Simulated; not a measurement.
`C[S][AlH][CH2]F` + `[OH][Sn][F]` → `[OH][AlH][CH2]F` + `C[S][Sn][F]`  (redistribution)

Isolated molecules relaxed with PBE0-D4/def2-TZVP; ΔE leaves out vibrations. CCSD(T)/CBS adds triple-zeta CCSD(T) − MP2 to the extrapolated MP2 energy (def2 sets, frozen cores). Functionals use def2-TZVPP. B3LYP here is the variant with VWN-RPA as its local correlation; programs differ in this. Elements past krypton have def2 core potentials. For Sn outer-core shells are correlated without core-valence functions, which leaves a few kJ/mol of doubt a bond. Each species was taken in one conformer, which may not be the lowest.

`C[S][AlH][CH2]F`:

```xyz
11

C     1.406    0.203    1.483
S     0.905    1.685    0.543
Al   -0.569    1.012   -0.891
C    -1.199   -0.860   -1.083
F    -0.606   -1.776   -0.207
H     1.192    0.381    2.536
H     0.881   -0.689    1.151
H     2.478    0.065    1.353
H    -1.181    2.114   -1.849
H    -2.285   -0.916   -0.931
H    -1.022   -1.220   -2.105
```

`[OH][Sn][F]`:

Z-matrix (Å, degrees):
```
O
Sn 1 1.969
H 1 0.961 2 116.2
F 2 1.934 1 93.3 3 180.0
```

`[OH][AlH][CH2]F`:

Z-matrix (Å, degrees):
```
C
Al 1 1.975
F 1 1.401 2 110.2
H 1 1.097 2 112.4 3 -120.2
H 1 1.097 2 112.4 3 120.2
O 2 1.696 1 114.3 3 179.8
H 2 1.582 1 124.2 3 -0.1
H 6 0.955 2 124.3 1 180.0
```

`C[S][Sn][F]`:

```xyz
7

C    -0.764   -0.130   -0.520
S     0.946   -0.392   -1.073
Sn    2.312    0.157    0.836
F     0.825    0.611    2.023
H    -0.791    0.202    0.517
H    -1.222    0.621   -1.162
H    -1.306   -1.070   -0.622
```

Q: Is it downhill or uphill in electronic energy at CCSD(T)/CBS, and by how much? (Best estimate.)

A: Computed: Downhill: ΔE = -0.61 eV.

Q: What do these levels give: PBE-D4, r2SCAN-D4, B3LYP-D4, ωB97X-V, ωB97M-V, B2PLYP, PBE, CCSD/def2-TZVPP, CCSD(T)/def2-TZVPP, HF/def2-QZVPP, MP2/def2-QZVPP, MP2/CBS(def2)? (An estimate is asked.)

A: The calculation gave: PBE-D4 -0.61, r2SCAN-D4 -0.64, B3LYP-D4 -0.69, ωB97X-V -0.58, ωB97M-V -0.63, B2PLYP -0.66, PBE -0.61, CCSD/def2-TZVPP -0.64, CCSD(T)/def2-TZVPP -0.63, HF/def2-QZVPP -0.67, MP2/def2-QZVPP -0.64, MP2/CBS(def2) -0.64 eV.

Largest T1 diagnostic among the species: 0.018.

In def2-TZVPP, CCSD(T) changes the Hartree–Fock value by +0.06 eV (the triples alone add +0.01 eV) and MP2 changes it by +0.03 eV.

Wall times of runs on species here (4 to 11 atoms): PBE-D4/def2-TZVPP single point (4 runs), 0.65 to 3.1 s each on 2 to 4 threads; B3LYP-D4/def2-TZVPP single point (4 runs), 0.85 to 6 s each on 2 to 4 threads; wB97X-V/def2-TZVPP single point (4 runs), 1.7 to 11 s each on 2 to 4 threads; MP2/def2-QZVPP single point (3 runs), 16 to 21 s each on 2 to 4 threads; CCSD(T)/def2-QZVPP single point, 86 s on 4 threads; CCSD(T)/def2-TZVPP single point (4 runs), 9 s to 2.5 min each on 2 to 4 threads. They ran on Arm Neoverse V1 or Arm Neoverse V2 (where recorded). Some hosts were shared, and the program was a development build.
